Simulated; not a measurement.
`BN(C)[SiH2][SiH3]` + `CBC` → `BB(C)C` + `CN[SiH2][SiH3]` at 400 K and 1 bar (formal exchange of groups at a B–N bond).

Isolated molecules relaxed with PBE0-D4/def2-TZVP; ΔE leaves out vibrations. CCSD(T)/CBS is the MP2 limit (def2-TZVPP, def2-QZVPP) plus CCSD(T) − MP2 in def2-TZVPP, frozen cores. One conformer a species, not always the lowest.

| species | CCSD(T)/CBS energy (Eh) | H − E (kJ/mol) | S (J/(mol·K)) |
| --- | --- | --- | --- |
| `BN(C)[SiH2][SiH3]` | -701.75815 | 326.7 | 421.8 |
| `CBC` | -105.11307 | 246.9 | 312.0 |
| `BB(C)C` | -130.47941 | 284.9 | 354.9 |
| `CN[SiH2][SiH3]` | -676.32808 | 289.2 | 404.8 |

H − E and S are ideal-gas, rigid-rotor, harmonic terms from PBE0-D4/def2-TZVP, for one conformer and one mirror image of each species. 1 Eh = 2625.50 kJ/mol, R = 8.31446 J/(mol·K).

Q: By hand: ΔE, ΔH, ΔS and ΔG.

A: ΔE = (-130.47941) + (-676.32808) − (-701.75815) − (-105.11307) = 0.06373 Eh = 167.3 kJ/mol. Δ(H − E) = 284.9 + 289.2 − 326.7 − 246.9 = 0.5, so ΔH = 167.8 kJ/mol. ΔS = 354.9 + 404.8 − 421.8 − 312.0 = 25.9 J/(mol·K). ΔG = 167.8 − 400 × (25.9)/1000 = 157.4 kJ/mol.

Q: By hand: the equilibrium constant, and the temperature at which ΔG would vanish if ΔH and ΔS stayed fixed.

A: log₁₀ K = −ΔG/(RT ln 10) = -20.6. ΔG = 0 at ΔH/ΔS = 6479 K, far beyond where these terms or the molecules hold.

ΔH outweighs TΔS. A doubt of 5 kJ/mol in ΔE shifts log₁₀ K by 0.7 here. Other conformers and mirror images would add mixing entropy, several J/(mol·K) or more a flexible species. Modes under 60 cm⁻¹, often nearly free rotors, make the harmonic entropy too high. These are equilibria of isolated gas molecules and say nothing of rates. Largest T1 diagnostic: 0.013 (customary marks: 0.02 for closed shells, 0.045 for open ones).

Wall-clock times of runs on species here (10 to 15 atoms): PBE0-D4/def2-TZVPP single point (4 runs), 1.8 to 4.6 s each; MP2/def2-QZVPP single point (4 runs), 13 to 40 s each; PBE0-D4/def2-TZVP relaxation (4 runs), 17 to 34 s each; PBE0-D4/def2-TZVP vibrational analysis (4 runs), 86 s to 4.5 min each; CCSD(T)/def2-TZVPP single point (4 runs), 36 s to 18 min each. They ran on 2 to 4 threads of Arm Neoverse V1 or Arm Neoverse V2 (where recorded). Some hosts were shared, and the program was a development build.
